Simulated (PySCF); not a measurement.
PySCF input file for Ge(H)3(OAc) (C2H6GeO2), SMILES [O]([GeH3])C(=O)C, PBE/def2-TZVP. The structure is a stationary point at B3LYP-D3(BJ)/def2-SVP.

```python
import numpy as np
from pyscf import gto, scf, dft, lo
from pyscf.data import radii
from pyscf.prop.polarizability import rks as pol

mol = gto.M(
    atom='''
    Ge   -0.03347367    1.30077049    0.00000000
    O    -0.75072607   -0.40159163   -0.00000000
    C     0.15104595   -1.38934039    0.00000000
    C    -0.48033670   -2.75863957   -0.00000000
    O     1.34431571   -1.17471480   -0.00000000
    H     0.78367441    1.49696056   -1.28317396
    H    -1.31645183    2.14669783   -0.00000000
    H     0.78367442    1.49696056    1.28317395
    H     0.29810613   -3.53049911   -0.00000001
    H    -1.12540915   -2.86822213   -0.88517819
    H    -1.12540915   -2.86822213    0.88517820
    ''',
    basis='def2-TZVP',
    charge=0,
    spin=0,
    symmetry=True,
    max_memory=1600,
    verbose=4,
)
mf = dft.RKS(mol, xc='pbe').density_fit(auxbasis='def2-universal-jkfit')
mf.grids.level = 3
mf.conv_tol = 1e-10
mf.max_cycle = 100
mf.kernel()
mf.analyze()

# [left out here: the lines that compute and print the populations, bond orders and multipoles]
```

Output:

```
PySCF version 2.14.0

[INPUT] verbose = 4
[INPUT] num. atoms = 11
[INPUT] num. electrons = 66
[INPUT] charge = 0
[INPUT] spin (= nelec alpha-beta = 2S) = 0
[INPUT] symmetry True subgroup None
[INPUT] Mole.unit = angstrom
[INPUT] Symbol           X                Y                Z      unit          X                Y                Z       unit  Magmom
[INPUT]  1 Ge    -0.033473670000   1.300770490000   0.000000000000 AA   -0.063256068684   2.458099977016   0.000000000000 Bohr   0.0
[INPUT]  2 O     -0.750726070000  -0.401591630000   0.000000000000 AA   -1.418666666871  -0.758898194618   0.000000000000 Bohr   0.0
[INPUT]  3 C      0.151045950000  -1.389340390000   0.000000000000 AA    0.285435477725  -2.625472830896   0.000000000000 Bohr   0.0
[INPUT]  4 C     -0.480336700000  -2.758639570000   0.000000000000 AA   -0.907704810577  -5.213073263688   0.000000000000 Bohr   0.0
[INPUT]  5 O      1.344315710000  -1.174714800000   0.000000000000 AA    2.540388516850  -2.219889246473   0.000000000000 Bohr   0.0
[INPUT]  6 H      0.783674410000   1.496960560000  -1.283173960000 AA    1.480930005730   2.828845477676  -2.424847354574 Bohr   0.0
[INPUT]  7 H     -1.316451830000   2.146697830000   0.000000000000 AA   -2.487733414882   4.056670970898   0.000000000000 Bohr   0.0
[INPUT]  8 H      0.783674420000   1.496960560000   1.283173950000 AA    1.480930024627   2.828845477676   2.424847335676 Bohr   0.0
[INPUT]  9 H      0.298106130000  -3.530499110000  -0.000000010000 AA    0.563338941754  -6.671676400921  -0.000000018897 Bohr   0.0
[INPUT] 10 H     -1.125409150000  -2.868222130000  -0.885178190000 AA   -2.126715071580  -5.420154290117  -1.672744350538 Bohr   0.0
[INPUT] 11 H     -1.125409150000  -2.868222130000   0.885178200000 AA   -2.126715071580  -5.420154290117   1.672744369435 Bohr   0.0

nuclear repulsion = 354.642044049768
point group symmetry = Cs
symmetry origin: [ 2.86322158e-10  1.71793257e-09 -2.86322144e-10]
symmetry axis x: [ 1.00000000e+00 -2.65527646e-10 -4.34904128e-10]
symmetry axis y: [-2.65527646e-10 -1.00000000e+00  5.32107490e-11]
symmetry axis z: [4.34904128e-10 5.32106625e-11 1.00000000e+00]
num. orbitals of irrep A' = 138
num. orbitals of irrep A" = 70
number of shells = 84
number of NR pGTOs = 332
number of NR cGTOs = 208
basis = def2-TZVP
ecp = {}


******** <class 'pyscf.df.df_jk.DFSymAdaptedRKS'> ********
method = DFSymAdaptedRKS
initial guess = minao
damping factor = 0
level_shift factor = 0
DIIS = <class 'pyscf.scf.diis.CDIIS'>
diis_start_cycle = 1
diis_space = 8
diis_damp = 0
SCF conv_tol = 1e-10
SCF conv_tol_grad = None
SCF max_cycles = 100
direct_scf = False
XC library pyscf.dft.libxc version 7.1.2
    S. Lehtola, C. Steigemann, M. J. T. Oliveira, and M. A. L. Marques,  SoftwareX 7, 1–5 (2018)
XC functionals = pbe
    J. P. Perdew, K. Burke, and M. Ernzerhof,  Phys. Rev. Lett. 77, 3865 (1996)
    J. P. Perdew, K. Burke, and M. Ernzerhof,  Phys. Rev. Lett. 78, 1396 (1997)
    J. P. Perdew, K. Burke, and M. Ernzerhof,  Phys. Rev. Lett. 77, 3865 (1996)
    J. P. Perdew, K. Burke, and M. Ernzerhof,  Phys. Rev. Lett. 78, 1396 (1997)
radial grids:
    Treutler-Ahlrichs [JCP 102, 346 (1995); DOI:10.1063/1.469408] (M4) radial grids

becke partition: Becke, JCP 88, 2547 (1988); DOI:10.1063/1.454033
pruning grids: <function nwchem_prune>
grids dens level: 3
symmetrized grids: True
atomic radii adjust function: <function treutler_atomic_radii_adjust>
small_rho_cutoff = 0
Freeze 0 electrons in irreps []
    66 free electrons in irreps A' A"
Set gradient conv threshold to 1e-05
Initial guess from minao.
tot grids = 135888
init E= -2306.57852342344
HOMO (A") = -0.331837668777383  LUMO (A") = -0.0909406320591444  gap/eV = 6.55514
cycle= 1 E= -2306.55696281977  delta_E= 0.0216  |g|= 1.38  |ddm|= 2.57
HOMO (A') = -0.0499902940643676  LUMO (A') = -0.019241346909759  gap/eV = 0.83672
cycle= 2 E= -2305.05211456999  delta_E=  1.5  |g|= 3.01  |ddm|= 3.43
HOMO (A") = -0.275949771450984  LUMO (A") = -0.0662816479650896  gap/eV = 5.70536
cycle= 3 E= -2306.71854098358  delta_E= -1.67  |g|= 0.734  |ddm|= 3.19
HOMO (A') = -0.238737423022471  LUMO (A") = -0.0406685602483012  gap/eV = 5.38973
cycle= 4 E= -2306.80512953651  delta_E= -0.0866  |g|= 0.292  |ddm|= 0.566
HOMO (A') = -0.225427440288421  LUMO (A') = -0.026411560333343  gap/eV = 5.41550
cycle= 5 E= -2306.81371715554  delta_E= -0.00859  |g|= 0.199  |ddm|= 0.265
HOMO (A') = -0.230342728619661  LUMO (A") = -0.0324333295441726  gap/eV = 5.38539
cycle= 6 E= -2306.82061958848  delta_E= -0.0069  |g|= 0.0259  |ddm|= 0.12
HOMO (A') = -0.232070991742063  LUMO (A") = -0.0335694117152627  gap/eV = 5.40150
cycle= 7 E= -2306.82078189733  delta_E= -0.000162  |g|= 0.00957  |ddm|= 0.0277
HOMO (A') = -0.231848590999405  LUMO (A") = -0.0328338544771016  gap/eV = 5.41547
cycle= 8 E= -2306.82080123149  delta_E= -1.93e-05  |g|= 0.00248  |ddm|= 0.00667
HOMO (A') = -0.232292853941544  LUMO (A") = -0.0332711675346378  gap/eV = 5.41566
[...]
pop of  0 Ge 6dz^2        0.00039
pop of  0 Ge 6dxz         0.00031
pop of  0 Ge 6dx2-y2      0.00058
pop of  0 Ge 4f-3         0.00095
pop of  0 Ge 4f-2         0.00028
pop of  0 Ge 4f-1         0.00029
pop of  0 Ge 4f+0         0.00011
pop of  0 Ge 4f+1         0.00120
pop of  0 Ge 4f+2         0.00011
pop of  0 Ge 4f+3         0.00040
pop of  1 O 1s            1.99993
pop of  1 O 2s            1.66228
pop of  1 O 3s            0.00427
pop of  1 O 4s            0.00095
pop of  1 O 5s            0.00011
pop of  1 O 2px           1.68917
pop of  1 O 2py           1.39417
pop of  1 O 2pz           1.72959
pop of  1 O 3px           0.00375
pop of  1 O 3py           0.00349
pop of  1 O 3pz           0.00340
pop of  1 O 4px           0.00048
pop of  1 O 4py           0.00035
pop of  1 O 4pz           0.00026
pop of  1 O 3dxy          0.00352
pop of  1 O 3dyz          0.00010
pop of  1 O 3dz^2         0.00199
pop of  1 O 3dxz          0.00192
pop of  1 O 3dx2-y2       0.00142
pop of  1 O 4dxy          0.00022
pop of  1 O 4dyz          0.00005
pop of  1 O 4dz^2         0.00027
pop of  1 O 4dxz          0.00011
pop of  1 O 4dx2-y2       0.00017
pop of  1 O 4f-3          0.00014
pop of  1 O 4f-2          0.00003
pop of  1 O 4f-1          0.00014
pop of  1 O 4f+0          0.00012
pop of  1 O 4f+1          0.00010
pop of  1 O 4f+2          0.00004
pop of  1 O 4f+3          0.00026
pop of  2 C 1s            1.99986
pop of  2 C 2s            0.88087
pop of  2 C 3s            0.00797
pop of  2 C 4s            0.00112
pop of  2 C 5s            0.00026
pop of  2 C 2px           0.83197
pop of  2 C 2py           0.92171
pop of  2 C 2pz           0.81447
pop of  2 C 3px           0.01883
pop of  2 C 3py           0.00544
pop of  2 C 3pz           0.00276
pop of  2 C 4px           0.00138
pop of  2 C 4py           0.00121
pop of  2 C 4pz           0.00021
pop of  2 C 3dxy          0.00487
pop of  2 C 3dyz          0.00181
pop of  2 C 3dz^2         0.00155
pop of  2 C 3dxz          0.00520
pop of  2 C 3dx2-y2       0.00291
pop of  2 C 4dxy          0.00073
pop of  2 C 4dyz          0.00009
pop of  2 C 4dz^2         0.00008
pop of  2 C 4dxz          0.00009
pop of  2 C 4dx2-y2       0.00069
pop of  2 C 4f-3          0.00042
pop of  2 C 4f-2          0.00002
pop of  2 C 4f-1          0.00067
pop of  2 C 4f+0          0.00061
pop of  2 C 4f+1          0.00094
pop of  2 C 4f+2          0.00005
pop of  2 C 4f+3          0.00100
pop of  3 C 1s            1.99985
pop of  3 C 2s            1.04284
pop of  3 C 3s            0.00285
pop of  3 C 4s            0.00156
pop of  3 C 5s            0.00008
pop of  3 C 2px           1.13134
pop of  3 C 2py           1.05253
pop of  3 C 2pz           1.13942
pop of  3 C 3px           0.00421
pop of  3 C 3py           0.00421
pop of  3 C 3pz           0.00227
pop of  3 C 4px           0.00060
pop of  3 C 4py           0.00066
pop of  3 C 4pz           0.00015
pop of  3 C 3dxy          0.00157
pop of  3 C 3dyz          0.00013
pop of  3 C 3dz^2         0.00099
pop of  3 C 3dxz          0.00120
pop of  3 C 3dx2-y2       0.00134
pop of  3 C 4dxy          0.00044
pop of  3 C 4dyz          0.00013
pop of  3 C 4dz^2         0.00018
pop of  3 C 4dxz          0.00022
pop of  3 C 4dx2-y2       0.00039
pop of  3 C 4f-3          0.00028
pop of  3 C 4f-2          0.00004
pop of  3 C 4f-1          0.00005
pop of  3 C 4f+0          0.00002
pop of  3 C 4f+1          0.00128
pop of  3 C 4f+2          0.00007
pop of  3 C 4f+3          0.00071
pop of  4 O 1s            1.99993
pop of  4 O 2s            1.68794
pop of  4 O 3s            0.00900
pop of  4 O 4s            0.00047
pop of  4 O 5s            0.00007
pop of  4 O 2px           1.49420
pop of  4 O 2py           1.78616
pop of  4 O 2pz           1.43755
pop of  4 O 3px           0.00180
pop of  4 O 3py           0.00571
pop of  4 O 3pz           0.00177
pop of  4 O 4px           0.00020
pop of  4 O 4py           0.00026
pop of  4 O 4pz           0.00008
pop of  4 O 3dxy          0.00308
pop of  4 O 3dyz          0.00012
pop of  4 O 3dz^2         0.00225
pop of  4 O 3dxz          0.00302
pop of  4 O 3dx2-y2       0.00573
pop of  4 O 4dxy          0.00017
pop of  4 O 4dyz          0.00002
pop of  4 O 4dz^2         0.00020
pop of  4 O 4dxz          0.00008
pop of  4 O 4dx2-y2       0.00038
pop of  4 O 4f-3          0.00025
pop of  4 O 4f-2          0.00003
pop of  4 O 4f-1          0.00001
pop of  4 O 4f+0          0.00005
pop of  4 O 4f+1          0.00023
pop of  4 O 4f+2          0.00010
pop of  4 O 4f+3          0.00039
pop of  5 H 1s            1.02916
pop of  5 H 2s            0.00454
pop of  5 H 3s            0.00060
pop of  5 H 2px           0.00077
pop of  5 H 2py           0.00013
pop of  5 H 2pz           0.00168
pop of  6 H 1s            1.04147
pop of  6 H 2s            0.00406
pop of  6 H 3s            0.00054
pop of  6 H 2px           0.00176
pop of  6 H 2py           0.00072
pop of  6 H 2pz           0.00004
pop of  7 H 1s            1.02916
pop of  7 H 2s            0.00454
pop of  7 H 3s            0.00060
pop of  7 H 2px           0.00077
pop of  7 H 2py           0.00013
pop of  7 H 2pz           0.00168
pop of  8 H 1s            0.85096
pop of  8 H 2s            0.00498
pop of  8 H 3s            0.00271
pop of  8 H 2px           0.00038
pop of  8 H 2py           0.00033
pop of  8 H 2pz           0.00003
pop of  9 H 1s            0.84749
pop of  9 H 2s            0.00444
pop of  9 H 3s            0.00260
pop of  9 H 2px           0.00026
pop of  9 H 2py           0.00009
pop of  9 H 2pz           0.00039
pop of  10 H 1s           0.84749
pop of  10 H 2s           0.00444
pop of  10 H 3s           0.00260
pop of  10 H 2px          0.00026
pop of  10 H 2py          0.00009
pop of  10 H 2pz          0.00039
 [note: PySCF takes these on meta-Lowdin orbitals]
 ** Mulliken atomic charges  **
charge of    0Ge =      0.53768
charge of    1O =     -0.50278
charge of    2C =      0.49023
charge of    3C =     -0.39160
charge of    4O =     -0.44125
charge of    5H =     -0.03688
charge of    6H =     -0.04859
charge of    7H =     -0.03688
charge of    8H =      0.14062
charge of    9H =      0.14473
charge of   10H =      0.14473
Dipole moment(X, Y, Z, Debye): -1.52644,  0.34166,  0.00000
Mulliken charges [ 0.2499 -0.3143  0.2709 -0.3511 -0.3001  0.0171  0.003   0.0171  0.1386
  0.1345  0.1345] spin [0. 0. 0. 0. 0. 0. 0. 0. 0. 0. 0.]
lowdin charges [ 0.3807  0.0843 -0.5802 -0.2733  0.1229 -0.0493 -0.0553 -0.0493  0.1366
  0.1415  0.1415] spin [0. 0. 0. 0. 0. 0. 0. 0. 0. 0. 0.]
meta_lowdin charges [ 0.5377 -0.5028  0.4902 -0.3916 -0.4412 -0.0369 -0.0486 -0.0369  0.1406
  0.1447  0.1447] spin [0. 0. 0. 0. 0. 0. 0. 0. 0. 0. 0.]
IAO charges [ 0.6369 -0.5198  0.5008 -0.4796 -0.4476 -0.0661 -0.0788 -0.0661  0.1713
  0.1745  0.1745] spin [0. 0. 0. 0. 0. 0. 0. 0. 0. 0. 0.]
bond order Ge1-O2: Mayer 0.839, Wiberg (Lowdin) 1.146
bond order Ge1-C3: Mayer 0.028, Wiberg (Lowdin) 0.216
bond order O2-C3: Mayer 1.218, Wiberg (Lowdin) 1.797
bond order O2-C4: Mayer -0.020, Wiberg (Lowdin) 0.143
bond order C3-C4: Mayer 1.000, Wiberg (Lowdin) 1.262
bond order Ge1-O5: Mayer 0.103, Wiberg (Lowdin) 0.139
bond order O2-O5: Mayer 0.049, Wiberg (Lowdin) 0.212
bond order C3-O5: Mayer 1.998, Wiberg (Lowdin) 2.619
bond order C4-O5: Mayer -0.010, Wiberg (Lowdin) 0.169
bond order Ge1-H6: Mayer 0.922, Wiberg (Lowdin) 0.969
bond order Ge1-H7: Mayer 0.927, Wiberg (Lowdin) 0.968
bond order Ge1-H8: Mayer 0.922, Wiberg (Lowdin) 0.969
bond order C4-H9: Mayer 0.969, Wiberg (Lowdin) 0.896
bond order C4-H10: Mayer 0.942, Wiberg (Lowdin) 0.884
bond order C4-H11: Mayer 0.942, Wiberg (Lowdin) 0.884
dipole / D [-1.5264  0.3417  0.    ] traceless quadrupole (Buckingham) / D A [[-8.2719  5.0315 -0.    ]
 [ 5.0315  8.0299 -0.    ]
 [-0.     -0.      0.242 ]]
ESP charges [ 0.2957 -0.4309  0.8614 -0.7582 -0.5396 -0.0126 -0.0245 -0.0126  0.2055
  0.208   0.208 ]
Isotropic polarizability 62.8688956974
Polarizability anisotropy 23.245372872
```

The calculation finished and met its thresholds.

Cost: around 100 core-seconds (rough).
